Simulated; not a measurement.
Program: an electronic-structure code. Geometries: PBE0-D4/def2-TZVP. ΔE: electronic, gas phase. CBS: MP2 limit from def2 TZ/QZ plus the TZ coupled-cluster correction, frozen cores. This one scheme is used for every species. DFT in def2-TZVPP. B3LYP here is the variant with VWN-RPA as its local correlation; programs differ in this. For Ge outer-core shells are correlated without core-valence functions, which leaves a few kJ/mol of doubt a bond. Scalar relativity is left out up to krypton. Each species was taken in one conformer, which may not be the lowest.

`C[CH2][Ge][NH2]` + `CC` → `C[CH2][Ge][CH2]C` + NH₃  (formal exchange of groups at a Ge–N bond)

`C[CH2][Ge][NH2]`:

```xyz
11

C    -0.858    0.051   -1.206
C    -0.535   -0.778    0.036
Ge   -0.309    0.428    1.628
N     1.472    0.712    1.386
H    -0.036    0.725   -1.464
H    -1.049   -0.580   -2.080
H    -1.748    0.671   -1.060
H     0.372   -1.372   -0.118
H    -1.350   -1.479    0.241
H     2.037    0.288    0.665
H     2.004    1.334    1.973
```

`CC`:

Cartesian coordinates in Å:
```
C -0.008 0.274 0.708
C 0.008 -0.274 -0.708
H -0.753 1.066 0.820
H -0.247 -0.506 1.435
H 0.962 0.694 0.985
H 0.753 -1.066 -0.820
H 0.247 0.506 -1.435
H -0.961 -0.694 -0.985
```

`C[CH2][Ge][CH2]C`:

Z-matrix (Å, degrees):
```
C
C 1 1.531
H 1 1.094 2 111.8
H 1 1.096 2 112.0 3 120.3
H 1 1.094 2 111.7 3 -120.2
Ge 2 2.002 1 106.9 3 -65.5
H 2 1.093 1 110.1 3 175.8
H 2 1.094 1 110.5 3 56.9
C 6 2.005 2 99.0 1 76.3
C 9 1.520 6 120.8 2 27.1
H 9 1.103 6 102.2 2 -96.1
H 9 1.096 6 106.5 2 155.0
H 10 1.094 9 111.6 6 60.8
H 10 1.095 9 111.8 6 -179.4
H 10 1.092 9 111.9 6 -59.2
```

NH₃:

Cartesian coordinates in Å:
```
N 0.258 -0.076 -0.084
H -0.457 -0.417 -0.714
H 0.040 -0.437 0.837
H 0.159 0.931 -0.039
```

| level | ΔE (kcal/mol) |
| --- | --- |
| PBE-D4 | 24.5 |
| PBE-QIDH | 24.6 |
| revPBE | 26.3 |
| B3LYP | 27.4 |

(1) What does CCSD(T)/CBS give? (Best estimate.)

Largest T1 diagnostic among the species: 0.013.

Answers

(1) Computed: +23.6 kcal/mol. The listed levels differ from it by 0.9, 1.0, 2.7, 3.8 kcal/mol.

The D4 term adds −2.1 kcal/mol with B3LYP and −1.2 kcal/mol with PBE0; it sums over pairs of atoms, weighted by their polarisabilities, and B3LYP, whose exchange is more repulsive, gets the larger term. From BLYP to BHLYP (50 % exact exchange), in def2-TZVPP and without D4, ΔE moves by −1.2 kcal/mol.

CCSD(T)/CBS has its own doubt, a few kJ/mol and more with outer-core shells, so smaller differences from it don't rank the levels.

Wall-clock times of runs on species here (4 to 15 atoms): PBE0-D4/def2-TZVPP single point (4 runs), 0.46 to 20 s each on 2 to 4 threads, plus one NVIDIA H100 GPU for one of the runs; PBE-D4/def2-TZVPP single point (4 runs), 0.75 to 11 s each on 2 to 4 threads, plus one NVIDIA H100 GPU for one of the runs; CCSD(T)/def2-TZVPP single point (4 runs), 1.6 to 39 s each on 2 to 4 threads, plus one NVIDIA H100 GPU for one of the runs; PBE0-D4/def2-TZVP relaxation (4 runs), 2.4 to 39 s each on 2 to 4 threads, plus one NVIDIA H100 GPU for one of the runs; PBE0-D4/def2-TZVP vibrational analysis (4 runs), 7.5 s to 3.3 min each on 2 to 4 threads, plus one NVIDIA H100 GPU for one of the runs. They ran on AMD EPYC 7R13 or Intel Xeon 6975P-C (where recorded). Some hosts and some GPUs were shared, and the program was a development build.
